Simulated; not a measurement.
Reactions of `C=[N][SbH][OH]`.

Isolated molecules relaxed with PBE0-D4/def2-TZVP; ΔE leaves out vibrations. CCSD(T)/CBS is the MP2 limit (def2-TZVPP, def2-QZVPP) plus CCSD(T) − MP2 in def2-TZVPP, frozen cores. Functionals use def2-TZVPP. Elements past krypton have def2 core potentials. For Br, Ga, Sb outer-core shells are correlated without core-valence functions, which leaves a few kJ/mol of doubt a bond. Scalar relativity is left out up to krypton. One conformer a species, not always the lowest.

| reaction | CCSD(T)/CBS(def2) (kJ/mol) |
| --- | --- |
| `C=[N][SbH][OH]` + `C[CH2][GaH][CH3]` → `C[CH2][SbH][OH]` + `C=[N][GaH][CH3]` | ? |
| `C=[N][SbH][OH]` + `[SiH3]NCS` → `[OH][SbH][NH][SiH3]` + `C=NCS` | -35 |
| `C=[N][SbH][OH]` + `CN[SiH2][SiH2]N` → `N[SiH2][SbH][OH]` + `C=N[SiH2]NC` | -75 |
| `C=[N][SbH][OH]` + `[CH3][AlH][OH]` → `C=[N][SbH2]` + `[CH3][Al]([OH])[OH]` | -116 |
| `C=[N][SbH][OH]` + `B[SiH2]Br` → `[OH][SbH][Br]` + `B[SiH2]N=C` | -29 |
| `C=[N][SbH][OH]` + `C=[C]1[O][Al]1[OH]` → `[OH][SbH][OH]` + `C=[N][Al]1[O][C]1=C` | ? |

**Question.** Fill in the missing values. (Best estimate.)

**Answer.** The program gave: `C=[N][SbH][OH]` + `C[CH2][GaH][CH3]` → `C[CH2][SbH][OH]` + `C=[N][GaH][CH3]`: -25.2 kJ/mol; `C=[N][SbH][OH]` + `C=[C]1[O][Al]1[OH]` → `[OH][SbH][OH]` + `C=[N][Al]1[O][C]1=C`: +47.3 kJ/mol.

Largest T1 diagnostic: 0.017, for `C=[N][Al]1[O][C]1=C`.

Wall-clock times of runs on species here (5 to 15 atoms): PBE0-D4/def2-TZVPP single point (19 runs), 1.5 to 12 s each on 2 to 4 threads, plus one NVIDIA H100 GPU for one of the runs; PBE0-D4/def2-TZVP vibrational analysis (12 runs), 51 s to 2.6 min each on 2 to 4 threads. They ran on various AMD EPYC, Arm Neoverse and Intel Xeon processors (where recorded). Some hosts and some GPUs were shared, so the times are rough. The program was a development build.
